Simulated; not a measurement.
`OC[O][SnH3]` + `CO[SiH](N)F` → `N[SiH](F)[O][SnH3]` + `COCO`  (formal exchange of groups at the Sn–O bond)

Isolated molecules relaxed with PBE0-D4/def2-TZVP; ΔE leaves out vibrations. CCSD(T)/CBS is the MP2 limit (def2-TZVPP, def2-QZVPP) plus CCSD(T) − MP2 in def2-TZVPP, frozen cores. This one scheme is used for every species. DFT in def2-TZVPP. B3LYP here is the variant with VWN-RPA as its local correlation; programs differ in this. def2 core potentials past Kr. For Sn outer-core shells are correlated without core-valence functions, which leaves a few kJ/mol of doubt a bond. Each species was taken in one conformer, which may not be the lowest.

```
             level  ΔE (kJ/mol)  difference from CCSD(T)/CBS
         r2SCAN-D4        -46.2                          1.4
           PBE0-D4        -45.5                          2.1
          B3LYP-D4        -44.2                          3.4
           ωB97X-V        -46.3                          1.3
           ωB97M-V        -47.1                          0.5
            B2PLYP        -44.4                          3.2
            r2SCAN        -45.8                          1.8
              PBE0        -43.8                          3.8
    MP2/def2-TZVPP        -48.9                         -1.3
SCS-MP2/def2-TZVPP        -48.1                         -0.5
   CCSD/def2-TZVPP        -48.2                         -0.6
     HF/def2-QZVPP        -44.8                          2.8
SCS-MP2/def2-QZVPP        -47.3                          0.3
      HF/CBS(def2)        -44.8                          2.8
     MP2/CBS(def2)        -47.6                          0.0
    CCSD/CBS(def2)        -46.9                          0.7
       CCSD(T)/CBS        -47.6                            0
```

Largest T1 diagnostic among the species: 0.013.

The D4 term adds −3.1 kJ/mol with B3LYP and −1.7 kJ/mol with PBE0; it sums over pairs of atoms, weighted by their polarisabilities, and B3LYP, whose exchange is more repulsive, gets the larger term. In def2-TZVPP, CCSD(T) changes the Hartree–Fock value by −3.8 kJ/mol (the triples alone add −0.7 kJ/mol) and MP2 changes it by −3.8 kJ/mol.

CCSD(T)/CBS has its own doubt, a few kJ/mol and more with outer-core shells, so smaller differences from it don't rank the levels.

Wall times of runs on species here (10 to 11 atoms): PBE0-D4/def2-TZVPP single point (4 runs), 1.5 to 6 s each on 2 to 4 threads; r2SCAN-D4/def2-TZVPP single point (4 runs), 2.4 to 7.5 s each on 2 to 4 threads; wB97X-V/def2-TZVPP single point (4 runs), 3.8 to 13 s each on 2 to 4 threads; MP2/def2-QZVPP single point (3 runs), 6.5 to 16 s each on 2 to 4 threads, plus one NVIDIA H100 GPU for one of the runs; CCSD(T)/def2-TZVPP single point (4 runs), 6.5 to 83 s each on 2 to 4 threads, plus one NVIDIA H100 GPU for 2 of the runs; PBE0-D4/def2-TZVP vibrational analysis, 87 s on 4 threads. They ran on AMD EPYC 7R13 or Intel Xeon Platinum 8581C (where recorded). Some hosts and some GPUs were shared, so the times are rough. The program was a development build.
